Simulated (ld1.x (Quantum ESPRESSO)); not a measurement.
# Varying the TM potential for Es (Z = 99)

Base potential:

ld1.x (Quantum ESPRESSO) 7.5 input, shortened:

```
&input
   title='Es', zed=99., rel=1, dft='PBE', iswitch=3,
   config='[Rn] 5f11 6d0 7s1 7p0'
 /
 &inputp
   pseudotype=2, tm=.true., lloc=2,
   nlcc=.true., new_core_ps=.true., rcore=0.80
 /
4
6S  1  0   2.00   0.00  1.70  1.70  0.0
6P  2  1   6.00   0.00  2.80  2.80  0.0
5F  4  3  11.00   0.00  1.25  1.25  0.0
6D  3  2   0.00   0.00  3.45  3.45  0.0
 &test
   configts(1)='5f11 6s2 6p6 6d0 7s1 7p0'
 /
```

Occupied shells without a wave of their own: 7s. They enter only through the test configuration that unscreens the potential, and ld1.x also counts them in the model core charge.

Cutoffs, loose and tight: the cutoffs (Ry, on a coarse ladder) from which the occupation-weighted sum of valence levels, in a spherical-Bessel basis at the reference potential, stays within 10 and 1 mRy of its value at 400 Ry. They do not see the model core or the augmentation charge, which bear on the density cutoff. Test errors are all-electron minus pseudo excitation energies from the reference, over the configurations 5f11 6s2 6p6 6d0 7s2 7p0; 5f11 6s2 6p6 6d0 7s0 7p0; 5f10 6s2 6p6 6d0 7s0 7p0; 5f11 6s2 6p6 6d0 7s1 7p1; 5f12 6s2 6p6 6d0 7s0 7p0; 5f11 6s2 6p6 6d0 7s1.5 7p0; 5f10 6s2 6p6 6d1 7s2 7p0. A dash means not determined; rows that change the core or the reference have their own tests. The largest error is taken over the tests solved by every variant that gives reliable tests at all: 5f10 6s2 6p6 6d0 7s0 7p0; 5f10 6s2 6p6 6d1 7s2 7p0; 5f11 6s2 6p6 6d0 7s1.5 7p0; 5f12 6s2 6p6 6d0 7s0 7p0.

With those shells counted twice in exchange and correlation these files are broken, and their errors move erratically; no question is asked of them.

```csv
change,outcome,"cutoff, loose","cutoff, tight",bound ghosts,largest test error (meV)
base,"generated, misses its reference levels by 0.96 eV",160 Ry,230 Ry,none,-2177
wave 6d (bound): rc 3.45 bohr becomes 6d (bound): rc 2.32 bohr,"generated, misses its reference levels by 0.62 eV",160 Ry,230 Ry,none,-1450
wave 6d (bound): rc 3.45 bohr becomes 6d (bound): rc 2.82 bohr,"generated, misses its reference levels by 1.20 eV",160 Ry,230 Ry,none,-2740
wave 6d (bound): rc 3.45 bohr becomes 6d (bound): rc 3.14 bohr,"generated, misses its reference levels by 1.11 eV",160 Ry,230 Ry,none,-2526
wave 6d (bound): rc 3.45 bohr becomes 6d (bound): rc 3.62 bohr,"generated, misses its reference levels by 0.88 eV",160 Ry,230 Ry,none,-1994
wave 6d (bound): rc 3.45 bohr becomes 6d (bound): rc 4.24 bohr,"generated, misses its reference levels by 0.95 eV",160 Ry,230 Ry,none,-1950
wave 6d (bound): rc 3.45 bohr becomes 6d (bound): rc 4.52 bohr,"generated, misses its reference levels by 1.07 eV",160 Ry,230 Ry,none,-2089
wave 6d (bound): rc 3.45 bohr becomes 6d (bound): rc 4.98 bohr,"generated, misses its reference levels by 1.39 eV",160 Ry,230 Ry,none,-2459
```

Reading the sweep of the d radius (base included, trends over the rows without a ghost): The loose cutoff stays near 160 Ry.

Time and hardware: 8 timed runs behind this took 2.2 to 4.1 s of wall time each (median 2.5 s), on one thread (processor not recorded).
